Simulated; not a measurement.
Results of a calculation; reference values are marked as such.
Kinetic energies: the exact non-interacting value of the Kohn-Sham orbitals and orbital-free approximations, as 100 (|E| - |E exact|)/|E exact|, negative where the magnitude is too small. Species: Hg [Hg]; C2+ [He] 2s2; Li [He] 2s1; Po22+ [Kr] 4d10 4f14 5s2. Code: a radial shooting solver on a logarithmic mesh with Libxc functionals. Model: non-relativistic Kohn-Sham, PBE, spin-polarised, spherical densities, point nucleus. Every spin shell is full or empty, so the densities are truly spherical. Functionals are evaluated on that one density, not self-consistently.

\begin{tabular}{lrrrr}
functional & Hg & C2+ & Li & Po22+ \\ \hline
exact (hartree) & 18408.3 & 36.3762 & 7.41580 & 20490.7 \\
Thomas-Fermi & -4.62 & -10.48 & -10.26 & -4.60 \\
von Weizsacker & -64.60 & -9.32 & -2.71 & -64.75 \\
TF + vW & +30.78 & +80.20 & +87.03 & +30.66 \\
TF + vW/9 & -0.69 & -0.41 & +0.55 & -0.68 \\
APBEK & +0.04 & -0.37 & +0.28 & +0.04 \\
revAPBEK & +0.18 & +0.42 & +1.14 & +0.18 \\
Perdew 92 & -0.68 & -0.39 & +0.57 & -0.67 \\
Thakkar & -0.78 & -0.19 & +0.59 & -0.79 \\
Pearson & -0.84 & -4.56 & -4.09 & -0.85 \\
LKT & +15.91 & +51.83 & +57.62 & +15.88 \\
PG1 & +12.40 & +44.54 & +50.11 & +12.39 \\
DePristo-Kress & -0.20 & -1.78 & -0.28 & -0.20 \\
Ernzerhof & -0.48 & +1.58 & +3.36 & -0.46 \\
\end{tabular}

Time and hardware: 4 timed runs behind this took 0.12 to 0.43 s of wall time each, on one thread (processor not recorded).
